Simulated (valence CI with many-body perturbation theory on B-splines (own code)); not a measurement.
Xe L: what the settings do

Computed by relativistic CI+MBPT: three valence electrons over a frozen Dirac-Fock core [He], radial functions for each j: 6 s, 6 p, 5 d, 3 f, 1 g, with the one-electron correlation potential Σ1, the two-electron term Σ2, the three-electron term Σ3, Breit, model QED; selected CI, second order for the rest, scaled by the run's own slope (own B-spline code, finite nucleus).

No measured spectrum was set against this ion. As an estimate, large intervals hold to a few tenths of a per cent, small ones and those within an open d or f shell to about a per cent.

The reference run has the lowest level (2s^2 2p1/2) J=1/2 and an ionisation energy of 9238.17 eV. Its largest variational space holds 3750 state functions.

Levels are named by their leading jj configuration (3d3/2^4 stands for four electrons in 3d with j = 3/2), which in mixed levels can hold well under half, so a name can repeat and another be missing. Letters in brackets count levels of one name in rising energy.

Changed runs:
A. scale of Σ1 1 → 0
B. Breit term on → off
C. selection threshold (hartree) 2e-08 → 1e-05
D. Davidson tolerance 2e-05 → 0.03 (bad on purpose)

Excitation energies of the reference run in cm⁻¹, and shifts in cm⁻¹:

```
                     Level  Reference      A       B     C     D
        (2s 2p1/2^2) J=1/2    1317590  +2054  -53675  -0.1     0
        (2s^2 2p3/2) J=3/2    2890000   -752  +49695  -0.9     0
(2s 2p1/2 2p3/2) J=3/2 [a]    3809160  +1276   -2528  -0.7  +0.1
    (2s 2p1/2 2p3/2) J=5/2    4064980  +1272  +28901  -2.3     0
(2s 2p1/2 2p3/2) J=3/2 [b]    4469110  +1272  +14018  -1.9     0
    (2s 2p1/2 2p3/2) J=1/2    4471080  +1291   -5515  -0.1     0
     (2p1/2^2 2p3/2) J=3/2    5879690  +3290  -44990  -0.7     0
        (2s 2p3/2^2) J=5/2    6845620   +488  +63636  -2.0  +0.1
        (2s 2p3/2^2) J=1/2    7440450   +475  +32467  -0.1     0
        (2s 2p3/2^2) J=3/2    7448980   +489  +55264  -1.9     0
     (2p1/2 2p3/2^2) J=3/2    8513630  +2562   +1633  -1.6     0
     (2p1/2 2p3/2^2) J=5/2    8672380  +2557  +32587  -4.7     0
    Ionisation energy (eV)    9238.17  -0.42  +11.40     0     0
```

Timing: 5 timed runs behind this needed 5.6 to 7.3 s of wall time each (median 6.3 s), on one thread of Arm Neoverse V1. The hosts were shared with other jobs, which can slow a run.
